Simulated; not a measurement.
All-electron atom: the plutonium ion Pu+ in [Xe] 4f14 5d10 5f6 6p6 7s1 6f2 (not the ground configuration). All-electron calculation, scalar-relativistic Kohn-Sham, Wu-Cohen GGA, spin-unpolarised, spherical densities, finite nucleus; Fermi nuclear charge, rms radius 5.8948 fm. Program: a radial shooting solver on a logarithmic mesh with Libxc functionals.

Unscreened Slater integrals over Kohn-Sham orbitals (cm^-1). Empty in this configuration: 6s.

integral,value
"F0(6f,6f)",31559
"F2(6f,6f)",16916
"F4(6f,6f)",11182
"F6(6f,6f)",8233.5
"F0(6f,7s)",38690
"G3(6f,7s)",8141.5
"F0(6f,5f)",40985
"F2(6f,5f)",4552.2
"F4(6f,5f)",1568.5
"F6(6f,5f)",916.42
"G0(6f,5f)",1074.2
"G2(6f,5f)",1165.6
"G4(6f,5f)",892.31
"G6(6f,5f)",692.95
"F0(6f,6p)",40462
"F2(6f,6p)",6314.6
"G2(6f,6p)",783.45
"G4(6f,6p)",659.40
"F0(6f,6s)",40781
"G3(6f,6s)",472.90
"F0(7s,7s)",61654
"F0(7s,5f)",77110
"G3(7s,5f)",5529.5
"F0(7s,6p)",74247
"G1(7s,6p)",8168.3
"F0(7s,6s)",76258
"G0(7s,6s)",3713.6
"F0(5f,5f)",157980
"F2(5f,5f)",78660
"F4(5f,5f)",51246
"F6(5f,5f)",37560
"F0(5f,6p)",130290
"F2(5f,6p)",59598
"G2(5f,6p)",40737
"G4(5f,6p)",30040
"F0(5f,6s)",147780
"G3(5f,6s)",48288
"F0(6p,6p)",117110
"F2(6p,6p)",64385
"F0(6p,6s)",127180
"G1(6p,6s)",79692
"F0(6s,6s)",141910

Derived for the open shells (J is the average intra-shell exchange parameter used in DFT+U). 5f: F4/F2 = 0.651, F6/F2 = 0.477, J = (286 F2 + 195 F4 + 250 F6)/6435 = 6508 cm^-1. 6f: F4/F2 = 0.661, F6/F2 = 0.487, J = (286 F2 + 195 F4 + 250 F6)/6435 = 1411 cm^-1.

Time and hardware: the calculation behind this took 0.23 s of wall time on one thread (processor not recorded).
